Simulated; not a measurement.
The gradient vanishes at this geometry of WH5 (point group D5h).

```xyz
6

W      0.0000     0.0000     0.0000
H      1.7568     0.0000     0.0000
H      0.5428     1.6708     0.0000
H     -1.4212     1.0326     0.0000
H     -1.4212    -1.0326     0.0000
H      0.5428    -1.6708     0.0000
```
Charge 0, spin multiplicity 2.

Question: Is this stationary point a minimum or a saddle point for Hartree-Fock/def2-TZVP with def2 ECPs, unrestricted? Give the evidence from the Hessian.

Answer: Saddle of order 3, 971i, 971i, 951i cm⁻¹. Harmonic wavenumbers (cm⁻¹): 971i, 971i, 951i, 678, 678, 1022, 1022, 1896, 1896, 1964, 1964, 2081. The lowest imaginary mode moves mainly H2, H3, H6. Stepping along it and relaxing lowers the energy by 50.9 kcal/mol: the bonds are kept, in a shape that is five-coordinate with largest angles of 124° and 124° (that point against this one: H–W 1.68/1.71/1.74 against 1.76 Å; sorted bond angles differing by up to 41°, perhaps another electronic state), and the point group is then Cs (minimum). At the final point <S²> = 0.79. Spin–orbit coupling is left out, which matters for heavy atoms. The multiplicity was held at 2; other spin states were not compared, and one may lie lower.
